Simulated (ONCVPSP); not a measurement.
Before and after: ONCV potential for protactinium (Pa)

```
Element                 : Pa
Generator               : ONCVPSP 4.0.1
Type                    : optimised norm-conserving Vanderbilt (ONCV)
Functional              : LDA (Perdew-Zunger)
Relativity              : scalar-relativistic
Frozen core             : [Xe] 4f14 5d10 6s2
Valence charge          : 11
Reference configuration : 5f2 6p6 6d1 7s1.75 7p0.25
Partial waves           : 7s: rc 3.20 bohr, ncon 5, nbas 8, qcut 1.6 1/bohr, 1 projector; 6p+7p: rc 2.50 bohr, ncon 4, nbas 9, qcut 6 1/bohr, 2 projectors; 6d: rc 4.00 bohr, ncon 3, nbas 7, qcut 3.1 1/bohr, 2 projectors, debl 0.9 Ha; 5f: rc 1.30 bohr, ncon 4, nbas 8, qcut 7.9 1/bohr, 2 projectors, debl 3.7 Ha
Local potential         : polynomial inside 1.15 bohr (lpopt 3, dvloc0 0 Ha)
Core correction         : none
```

Change: f: rc 1.4.

Cutoffs: the cutoffs (Ha) at which the residual kinetic energy of the hardest occupied pseudo-wave falls to 1 and 0.1 mHa per electron; they do not see the model core or the augmentation charge, which bear on the density cutoff. Errors are all-electron minus pseudo energies relative to the spin-unpolarised reference configuration.

Q: How do hardness, ghosts and transferability respond?

A: The potential gets softer (141 Ha and 165 Ha → 117 Ha and 140 Ha); both files keep a bound ghost (d, s); the errors of the 3 common tests hardly move. A larger radius leaves more room for a smooth pseudo-wave, so fewer plane waves are needed.

| quantity | base | changed |
| --- | --- | --- |
| cutoff, loose | 141 Ha | 117 Ha |
| cutoff, tight | 165 Ha | 140 Ha |
| loose cutoff by channel | s 7.9 Ha, p 11 Ha, d 3.5 Ha, f 141 Ha | s 7.9 Ha, p 11 Ha, d 3.5 Ha, f 117 Ha |
| bound ghosts | s, d | s, d |
| GHOST(+) flags under 300 eV | p at 3.9 eV | p at 3.9 eV |
| tests with a reliable result | 3 of 4 | 3 of 4 |
| error for 5f2 6p6 6d1 7s2 7p0, meV [ΔE -0.78 eV] | +0.2 | +0.3 |
| error for 5f2 6p6 6d1 7s1 7p0, meV [ΔE 6.03 eV] | -3.6 | -3.6 |
| error for 5f2 6p6 6d1 7s0 7p0, meV [ΔE 18.15 eV] | -20 | -20 |
| s: phases at 3.26 bohr within 0.05 rad from the reference energy up to (Ha; the scan ends near 5) | 0.6 | 0.6 |
| p: phases at 2.53 bohr within 0.05 rad from the reference energy up to (Ha; the scan ends near 5) | to the end of the scan | to the end of the scan |
| d: phases at 4.06 bohr within 0.05 rad from the reference energy up to (Ha; the scan ends near 5) | 2.1 | 2.1 |

 A true bound ghost makes a file unfit for plane-wave use even where its test errors are small: the radial tests pick states by their node count and pass the ghost by.

Timing: of two timed runs behind this, the shorter took 6.5 s of wall time and the longer 8.8 s, on one thread (processor not recorded).
